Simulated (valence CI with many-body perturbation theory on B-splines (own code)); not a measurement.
Values are calculated unless marked as measured or tabulated.
## Energy levels of Th17+

Method: relativistic CI+MBPT: five valence electrons over a frozen Dirac-Fock core [Xe] 4f14, radial functions for each j: 7 s, 7 p, 8 d, 6 f, 4 g, 1 h, with the one-electron correlation potential Σ1 (screened to all orders), the two-electron term Σ2, the three-electron term Σ3, Breit, model QED; selected single and double excitations, second order for the rest, scaled by the run's own slope (own B-spline code, finite nucleus).

No measured levels were compared; by estimate terms of the open shell hold to 2 to 4 % of their energy, and close levels can change places. Among the levels kept, up to 380 cm⁻¹ of a level comes from second order outside the variational space, and about a tenth of that is noise between levels of different J, which matters for small intervals. Only levels of the ground parity were solved; by the run's estimate the other parity begins above the list, which can be wrong where configurations are misplaced.

Levels 1 to 31 of 31, with energies above the lowest level, (5d3/2^4 5d5/2) J=5/2. "Leading %" is the weight of the configuration and term that name the level; weights of strongly mixed levels are sums over their largest components and can fall short, so below about 35 % the name and the second component can differ from the true leading terms, or belong to a minority configuration. In the jj column 3d3/2^4 stands for four electrons in 3d with j = 3/2.

```csv
No.,Configuration,Term,J,E (cm⁻¹),Leading %,g,Second component,Leading jj
1,5d5,4P,5/2,0.0,29,1.415,20 % 5d5 6S,5d3/2^4 5d5/2 (88 %)
2,5d5,6S,5/2,45947,39,1.323,23 % 5d5 2F,5d3/2^3 5d5/2^2 (81 %)
3,5d5,4G,7/2,65843,37,1.163,22 % 5d5 4D,5d3/2^3 5d5/2^2 (98 %)
4,5d5,4D,3/2,67849,42,1.207,30 % 5d5 4P,5d3/2^3 5d5/2^2 (97 %)
5,5d5,4G,11/2,70382,39,1.126,39 % 5d5 2H,5d3/2^3 5d5/2^2 (97 %)
6,5d5,4G,9/2,76047,37,1.149,25 % 5d5 2G,5d3/2^3 5d5/2^2 (93 %)
7,5d5,4D,5/2,79591,34,1.140,23 % 5d5 2D,5d3/2^3 5d5/2^2 (86 %)
8,5d5,4P,1/2,83067,48,1.800,24 % 5d5 2S,5d3/2^3 5d5/2^2 (84 %)
9,5d5,2F,7/2,88496,38,1.090,30 % 5d5 2G,5d3/2^3 5d5/2^2 (94 %)
10,5d5,2D,3/2,109750,54,0.784,25 % 5d5 4F,5d3/2^3 5d5/2^2 (78 %)
11,5d5,2D,5/2,112140,31,1.263,24 % 5d5 6S,5d3/2^2 5d5/2^3 (80 %)
12,5d5,4D,7/2,123440,52,1.220,38 % 5d5 4G,5d3/2^2 5d5/2^3 (97 %)
13,5d5,2I,11/2,126680,52,1.084,45 % 5d5 4G,5d3/2^2 5d5/2^3 (97 %)
14,5d5,4G,9/2,129190,55,1.149,38 % 5d5 2G,5d3/2^2 5d5/2^3 (93 %)
15,5d5,4D,1/2,132400,74,0.568,14 % 5d5 2S,5d3/2^2 5d5/2^3 (95 %)
16,5d5,2I,13/2,136510,99,1.076,,5d3/2^2 5d5/2^3 (99 %)
17,5d5,4P,3/2,136720,53,1.193,33 % 5d5 4F,5d3/2^2 5d5/2^3 (95 %)
18,5d5,2F,5/2,138620,41,1.016,28 % 5d5 4D,5d3/2^2 5d5/2^3 (94 %)
19,5d5,2H,9/2,149120,51,1.111,47 % 5d5 4F,5d3/2^2 5d5/2^3 (99 %)
20,5d5,2G,7/2,151510,61,0.992,34 % 5d5 2F,5d3/2^2 5d5/2^3 (98 %)
21,5d5,4F,5/2,153320,61,1.047,24 % 5d5 2D,5d3/2^2 5d5/2^3 (96 %)
22,5d5,2D,3/2,156620,88,0.845,6 % 5d5 4D,5d3/2^2 5d5/2^3 (79 %)
23,5d5,4P,1/2,163440,36,1.812,32 % 5d5 2P,5d3/2^2 5d5/2^3 (74 %)
24,5d5,2G,7/2,164720,43,1.049,38 % 5d5 2F,5d3/2^2 5d5/2^3 (92 %)
25,5d5,2G,9/2,177220,73,1.106,14 % 5d5 2H,5d3/2^2 5d5/2^3 (93 %)
26,5d5,4P,5/2,188970,35,1.266,22 % 5d5 2F,5d3/2 5d5/2^4 (87 %)
27,5d5,2P,3/2,199470,70,1.181,28 % 5d5 2D,5d3/2^2 5d5/2^3 (93 %)
28,5d5,2F,7/2,203340,30,1.194,30 % 5d5 4F,5d3/2 5d5/2^4 (98 %)
29,5d5,2D,5/2,203750,67,1.135,21 % 5d5 2F,5d3/2^2 5d5/2^3 (76 %)
30,5d5,2H,11/2,208400,58,1.073,26 % 5d5 2I,5d3/2 5d5/2^4 (98 %)
31,5d5,2D,3/2,208480,31,0.971,27 % 5d5 4D,5d3/2 5d5/2^4 (92 %)
```

The ionisation energy to 5d4 3P_0 of the next ion comes out as 389.55 eV (NIST: 389 ± 3 eV (theoretical)). All 31 levels together are meant to be complete up to 216790 cm⁻¹.

The run behind this took 7.2 min of wall time on one thread of Arm Neoverse N1. The host was shared with other jobs, which can slow a run.
